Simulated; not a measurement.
All-electron atom: Co IV in [Ar] 3d6 (the NIST ground configuration). Calculated with a radial shooting solver on a logarithmic mesh with Libxc functionals: Dirac Kohn-Sham, B86b exchange with PBE correlation, spin-unpolarised, spherical densities, finite nucleus; open shells fill j = l - 1/2 first; Fermi nuclear charge, rms radius 3.7875 fm.

Radial electron density D(r) = 4 pi r^2 rho(r):

r (bohr)  D(r) (e/bohr)
0.00186          0.5986
0.002097         0.7478
0.002365         0.9325
0.002666          1.161
0.003006          1.442
0.003389          1.787
0.003821          2.209
0.004309          2.722
0.004858          3.344
0.005477          4.092
0.006176          4.985
0.006963          6.045
0.007851          7.291
0.008852          8.741
0.009981          10.41
0.01125           12.30
0.01259           14.26
0.01419           16.55
0.016             19.00
0.01804           21.56
0.02034           24.13
0.02293           26.60
0.02586           28.83
0.02916           30.69
0.03287           32.02
0.03706           32.70
0.04179           32.67
0.04712           31.93
0.05312           30.62
0.0599            28.97
0.06753           27.32
0.07614           26.09
0.08585           25.66
0.0968            26.27
0.1091            27.97
0.1231            30.50
0.1387            33.31
0.1564            35.63
0.1764            36.68
0.1989            35.89
0.2242            33.11
0.2528            28.74
0.285             23.66
0.3214            18.99
0.3624            15.73
0.4086            14.39
0.4606            14.84
0.5194            16.32
0.5809            17.72
0.655             18.36
0.7385            17.64
0.8327            15.62
0.9388            12.73
1.059             9.579
1.193             6.682
1.346             4.343
1.517             2.643
1.711             1.512
1.929            0.8136
2.175            0.4096
2.452            0.1905
2.765           0.08023
3.117           0.02988
3.514          0.009594

D(r) has 3 maxima, at r = 0.0392, 0.179, 0.655 bohr, and minima at 0.0852, 0.418 bohr, inside which lie 2.12, 10.72 electrons.

The calculation behind this took 0.06 s of wall time on one thread (processor not recorded).
